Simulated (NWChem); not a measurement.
```
                      SMILES   formula  geometry optimised at
-  -------------------------  --------  ---------------------
A       [O]([Be][NH2])[SiH3]  BeSiNH5O          PBE0/def2-SVP
B               F[Te]O[SiH3]  SiH3TeOF          PBE0/def2-SVP
C                    C[Te]Br   CH3BrTe          PBE0/def2-SVP
D  [V]([OH])([OH])(=[O])[OH]     VH3O4          PBE0/def2-SVP
```

**Question.** Rank by vertical ionisation energy (ΔSCF), lowest first, as NWChem gives it at PBE/def2-SVP; def2 core potentials past Kr. Flexible species stand in one conformer each, which need not be the lowest.

**Answer.** C (8.02 eV), B (8.37 eV), A (8.97 eV), D (10.51 eV)
